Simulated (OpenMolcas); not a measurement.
**Ni2+: moving the ligands**

Ni2+ with 2 ligands (cyanide (C-bound)) in linear coordination (D∞h) at 1.81 Å. Ligand basis ANO-RCC-VDZP.
```
Ni    0.0000    0.0000    0.0000
C     0.0000    0.0000    1.8100
N     0.0000    0.0000    2.9700
C     0.0000    0.0000   -1.8100
N     0.0000    0.0000   -2.9700
```

```
Program             : OpenMolcas 26.06
Method              : CASSCF
Basis               : ANO-RCC-VTZP [6s5p3d2f1g]
Scalar Hamiltonian  : DKH2, point nucleus
Active space        : 8 electrons in 5 orbitals (3d)
State averaging     : 2S+1 = 3 even, 10 roots; 2S+1 = 1 even, 15 roots
Spin-orbit coupling : RASSI with atomic mean-field integrals over the reference wave functions
```

Runs around this geometry, states (labels by Λ). Energies in cm-1 above the lowest state or level, χT in cm3 K/mol.

| R (Å) | Ground state | First state of that spin | First gap with spin-orbit (degeneracies) | χT at 300 K | First state of another spin |
| --- | --- | --- | --- | --- | --- |
| 1.71 | 3Δ | 3Π 2151 | 427.6 (2, 2) | 2.647 | 1Σ 14410 |
| 1.81 | 3Δ | 3Π 1585 | 353.8 (2, 2) | 2.768 | 1Σ 14425 |
| 1.85 | 3Δ | 3Π 1399 | 320.9 (2, 2) | 2.823 | 1Σ 14484 |

Taking the first state of the same spin as R^-n, n = -ln(1399 / 2151) / ln(1.85 / 1.71) = 5.5 between the shortest and longest distance.

Without dynamic correlation the repulsion within the d shell is too large (B by tens of per cent), so at a given field states of lower spin stand too high. Ligand-to-metal charge-transfer states are missing. With cyanide B can be far above the real value. With no ligand orbital active B as a rule stays too high, so bands that hang on it stand too high and its fall with covalency is understated. No π* orbital is active, which lowers the field, and the bond length is a model value, so 10Dq can be off either way by tens of per cent, and charge-transfer states below the high d-d states are missing. The least metal-like active orbital is 82 % on the metal (Löwdin) and no ligand orbital is active, so the numbers are rough (holds for R = 1.71). No measured value stands beside these numbers; the geometry was imposed, not optimised, and the real ion may take another.

Run times: 3 timed runs behind this (inputs of 5 atoms) took 12 to 13 s of wall time each, on one thread of Arm Neoverse V1 or Arm Neoverse V2. Launch command: `OMP_NUM_THREADS=1 MOLCAS_MEM=2457 MOLCAS_PROJECT=a pymolcas a.inp > a.log`. The hosts were shared with other jobs.
